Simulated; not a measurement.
Q: Coulomb parameter of the 3d shell of neutral scandium in the model configuration [Ar] 3d2 4s1, as a second difference U = [E(n + 0.25) + E(n - 0.25) - 2 E(n)] / (0.25)^2 with all orbitals relaxed. "Bare": the charge of the atom changes with n. "Screened": the 4s shell takes up the change at fixed total charge, which measures U(3d,3d) + U(4s,4s) - 2 U(3d,4s). Calculated with a radial shooting solver on a logarithmic mesh with Libxc functionals: scalar-relativistic Kohn-Sham, PBE, spin-unpolarised, spherical densities, finite nucleus; Fermi nuclear charge, rms radius 3.5459 fm. Estimate both.

A: U(bare) = 5.738 eV, U(screened by 4s) = 0.711 eV, against the Slater integral F0(3d,3d) = 11.292 eV with frozen orbitals. The step up makes a negative ion, whose loosely bound charge lowers the bare value.

Run times: 5 timed runs behind this needed 0.11 to 0.17 s of wall time each (median 0.12 s), on one thread (processor not recorded).
